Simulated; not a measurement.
C4H11As, charge -1, doublet, at the geometry of the source list (a state made from the parent by changing its charge; the spin is typed, not shown lowest) (a gas-phase anion, which may not be bound at this level); HF/3-21G run with an electronic-structure code.

The program was given this input:
Input:
```yaml
crystal:
  periodic: [false, false, false]
  atoms:
    - {symbol: C, position_ang: [-0.08740000, 1.16880000, 0.76160000]}
    - {symbol: C, position_ang: [0.00820000, -0.09490000, -0.08360000]}
    - {symbol: C, position_ang: [-0.10500000, -1.32450000, 0.81330000]}
    - {symbol: C, position_ang: [-1.10940000, -0.10710000, -1.12230000]}
    - {symbol: As, position_ang: [1.77300000, -0.19690000, -1.06620000]}
    - {symbol: H, position_ang: [-1.03760000, 1.20090000, 1.29690000]}
    - {symbol: H, position_ang: [-0.02260000, 2.05890000, 0.13380000]}
    - {symbol: H, position_ang: [0.71770000, 1.20280000, 1.49660000]}
    - {symbol: H, position_ang: [-0.02570000, -2.24060000, 0.22260000]}
    - {symbol: H, position_ang: [-1.05540000, -1.33510000, 1.34390000]}
    - {symbol: H, position_ang: [0.69840000, -1.32720000, 1.55240000]}
    - {symbol: H, position_ang: [-1.06060000, -1.01630000, -1.72710000]}
    - {symbol: H, position_ang: [-1.01950000, 0.75420000, -1.78950000]}
    - {symbol: H, position_ang: [-2.08880000, -0.06700000, -0.64170000]}
    - {symbol: H, position_ang: [1.81890000, 1.27520000, -1.36110000]}
    - {symbol: H, position_ang: [2.59580000, 0.04890000, 0.17040000]}
basis:
  gaussian:
    orbitals: 3-21G.json
hamiltonian:
  xc: hf
total_charge: -1
magnetization: {spin_polarized: true, initial_magnetization: 1}
```
The basis file holds 3-21G in the JSON format of the Basis Set Exchange.

Output, abridged:

```
Functional definition: HF
923 factors; integrals over basis functions are off by at most 9.1e-4 eV
mean field evaluation 1: about -64768.7771 eV, gradient 1.6e1 eV
mean field evaluation 2: about -64769.4132 eV, gradient 1.6e1 eV
mean field evaluation 4: about -64771.2934 eV, gradient 1.8e0 eV
mean field evaluation 8: about -64771.3383 eV, gradient 3.0e-1 eV
mean field evaluation 16: about -64771.3430 eV, gradient 2.8e-5 eV
mean field evaluation 32: about -64770.5961 eV, gradient 3.1e0 eV
mean field evaluation 64: about -64770.4248 eV, gradient 7.2e0 eV
mean field -64771.34300894 eV, -2380.3029519854 hartree, gradient 2.8e-5 eV, S^2 0.758478; 2 other end points of the search recorded, 0 dependent functions left out
reference -64771.34300894 eV, -2380.3029519854 hartree; 35, 34 occupied and 46, 47 virtual orbitals, 923 factors
Total energy: -64771.34300894 eV, -2380.3029519854 hartree
```
